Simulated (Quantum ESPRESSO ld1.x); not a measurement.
Values are calculated unless marked as measured or tabulated.
Task: The aim is neutral mendelevium in [Rn] 5f13 7s2. What will ld1.x (Quantum ESPRESSO 7.5) do with this input?

```
 &input
    zed=101.0,
    iswitch=1,
    rel=2,
    lsd=1,
    dft='PW',
    config='[Rn] 5f13 7s2',
    verbosity='high',
    prefix='ld1',
    max_out_wfc=37,
    file_charge='ld1.rho',
 /
```

Result: Refused. The program stops in ld1_readin with "local spin density and spin-orbit not allowed": spin polarisation goes with rel = 0 or 1 alone.

Output (excerpt):

```
     Program LD1 v.7.5 starts

 %%%%%%%%%%%%%%%%%%%%%%%%%%%%%%%%%%%%%%%%%%%%%%%%%%%%%%%%%%%%%%%%%%%%%%%%%%%%%%
     Error in routine ld1_readin (1):
     local spin density and spin-orbit not allowed
 %%%%%%%%%%%%%%%%%%%%%%%%%%%%%%%%%%%%%%%%%%%%%%%%%%%%%%%%%%%%%%%%%%%%%%%%%%%%%%

     stopping ...
```

Run on one thread of a shared host, so times are rough (Intel(R) Xeon(R) Processor @ 2.60GHz): 0.49 s of CPU time, 0.51 s wall.
